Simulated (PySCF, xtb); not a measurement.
C₅H₆O₂, SMILES C1(CC#C)OCO1. The values are those of a single conformer.

Harmonic wavenumbers (cm⁻¹) from GFN2-xTB run with xtb 6.7.1 at its own minimum, in rising order: 71, 103, 166, 295, 309, 348, 600, 642, 701, 804, 888, 915, 1024, 1034, 1069, 1081, 1084, 1111, 1144, 1161, 1223, 1264, 1272, 1333, 1405, 1483, 2298, 2824, 2869, 2908, 2965, 2971, 3400.

Q: What does PBE0-D3(BJ)/def2-SVP in PySCF give at its own minimum? (An estimate is asked for; the answer gives what the named calculation found.)

A: 100, 107, 186, 320, 349, 382, 692, 712, 712, 834, 869, 955, 1025, 1031, 1056, 1106, 1150, 1157, 1200, 1203, 1298, 1343, 1409, 1418, 1430, 1547, 2255, 3002, 3015, 3064, 3075, 3120, 3491. Paired by order, the mean absolute difference is 61 cm⁻¹ and the zero-point energies are 61.1 and 63.8 kcal/mol.
